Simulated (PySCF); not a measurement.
Telling isomers of C6H7NO2 apart by NMR

PySCF 2.14.0 with density-fitted response routines calculation with shieldings: GIAO PBE0/pcSseg-1 and geometry from GFN2-xTB; in vacuum, no relativistic terms, fast rotation and ring inversion assumed for equivalent nuclei, a single conformation.

Scale: TMS for $^{1}$H and $^{13}$C (reference shieldings calculated alike). Where no couplings were computed, multiplicities follow the n + 1 count of equivalent neighbours, and m marks all less simple cases (inequivalent or close neighbours, rings, F or P nearby). Acid and N–H amide carbonyl carbons lie up to 10 ppm further downfield in solution (hydrogen bonding). Shifts are as computed. Against solution values, carbons near 30 ppm lie about +3 ppm off and those near 130 ppm about +5 ppm (rms about the fit 2.1 ppm; single classes can miss by 10 ppm). Of 1328 compounds with measured shifts, 309 miss one by over three times the rms of a fit or turn the order of signals round; such compounds aren't used in these exercises. Signals without a measured value on file couldn't be tested in this way; 1H shifts scatter by 0.2 ppm about their fit, and single ones miss by 0.5 ppm. Groups on amide-type nitrogens are kept apart (slow C–N rotation). OH and NH positions are gas-phase values without hydrogen bonding to other molecules.

(1) Tabulate the signals of `NC(=O)[C@@]12C[C@@H]1[C@@H]2C=O`, `CNc1coccc1=O` and their relative energies.

(2) What is the quickest way to tell NC(=O)[C@@]12C[C@@H]1[C@@H]2C=O from CNc1coccc1=O?

## Answers

(1) 
| SMILES | carbon types | δC | δH | E rel. (kcal/mol) |
| --- | --- | --- | --- | --- |
| NC(=O)[C@@]12C[C@@H]1[C@@H]2C=O | 2×C 3×CH 1×CH2 | 203.0, 168.9, 57.3, 32.9, 26.1, 22.0 | 9.71 (d, 1H), 5.28 (br, 1H), 4.70 (br, 1H), 2.92 (m, 1H), 2.59 (m, 1H), 2.52 (m, 1H), 2.16 (m, 1H) | 23.0 |
| CNc1coccc1=O | 2×C 3×CH 1×CH3 | 174.2, 159.1, 145.1, 132.1, 118.2, 30.0 | 7.73 (d, 1H), 7.11 (s, 1H), 6.39 (d, 1H), 4.41 (br s, 1H), 2.77 (s, 3H) | 0.0 |

Energies are electronic energies at PBE0/pcSseg-1 on these geometries, without zero-point or thermal terms, each for the one conformer computed, which needn't be the lowest.

(2) Both give the same number of carbon signals, but DEPT or the intensities differ. The first has a three-membered-ring carbon (CH) at 57.3 ppm, the second a unsaturated ring CH at 132.1 ppm. Their most deshielded carbons lie at 203.0 and 174.2 ppm. In the proton spectra the most deshielded non-exchanging signals are 9.71 (d, 1H) and 7.73 (d, 1H).

Cost: of two timed runs behind this (PBE0/pcSseg-1 NMR shielding; inputs of 16 atoms), the shorter took 26 s of wall time and the longer 34 s, on one thread of Arm Neoverse V1 or Arm Neoverse V2. The hosts were shared, so the times are rough.
